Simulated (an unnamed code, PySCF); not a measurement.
Reaction R1 → P1, each structure at its B3LYP-D3(BJ)/def2-TZVP stationary point, reached from a drawn start; harmonic modes at that level show minima.
R1, BClGeH6O (SMILES B[O][GeH3].Cl) (charge 0, multiplicity 1):
```xyz
10

O      0.3666     0.0757    -0.0349
Ge    -1.4084    -0.1099     0.3522
H     -1.5926    -1.5946     0.6745
H     -2.1406     0.3119    -0.9239
H     -1.6981     0.8078     1.5460
B      1.2664     0.8613     0.5925
H      0.9318     1.5438     1.5196
H      2.3903     0.8462     0.1896
H      0.8730    -0.9665    -1.4514
Cl     1.0115    -1.7756    -2.4643
```
P1, BClGeH6O (SMILES BO.[Cl][GeH3]) (charge 0, multiplicity 1, Z-matrix in Å and degrees):
```
O
H 1 0.9683
B 1 1.3489 2 114.95
H 3 1.1931 1 116.98 2 -180.00
H 3 1.1973 4 122.36 1 -180.00
Cl 2 2.4009 1 143.99 3 179.99
Ge 6 2.1968 2 85.85 1 0.00
H 7 1.5288 6 106.41 2 60.47
H 7 1.5288 8 113.20 6 116.52
H 7 1.5327 8 112.45 9 128.79
```

P less R. No zero-point or thermal terms; no spin–orbit coupling. One arrangement of each flexible species, with no search for the lowest. No counterpoise correction.

Correlated levels freeze the cores. In cc and def2 sets filled d and f shells under p-block atoms count as core.

The values were computed with the unnamed code (Gaussian basis) for Hartree–Fock, density functionals and correlated methods; PySCF for the D3/D4 terms. All values are computed, each at the level named.

```csv
level,reaction energy (kcal/mol)
PBE-D3(BJ)/def2-TZVPPD,-10.50
BLYP/def2-TZVPPD,-9.89
BLYP-D3(BJ)/def2-TZVPPD,-9.29
r2SCAN/def2-TZVPPD,-10.35
B3LYP/def2-TZVPPD,-10.32
wB97M-V/def2-TZVPPD,-10.59
MP2/def2-SVPD,-8.00
SCS-MP2/def2-TZVPPD,(withheld)
CCSD/def2-TZVPPD,(withheld)
```

Question: Some entries are withheld; supply them.

Answer: 
- SCS-MP2/def2-TZVPPD, reaction energy (kcal/mol): -8.61
- CCSD/def2-TZVPPD, reaction energy (kcal/mol): -9.26

The unnamed code is a first-principles code.
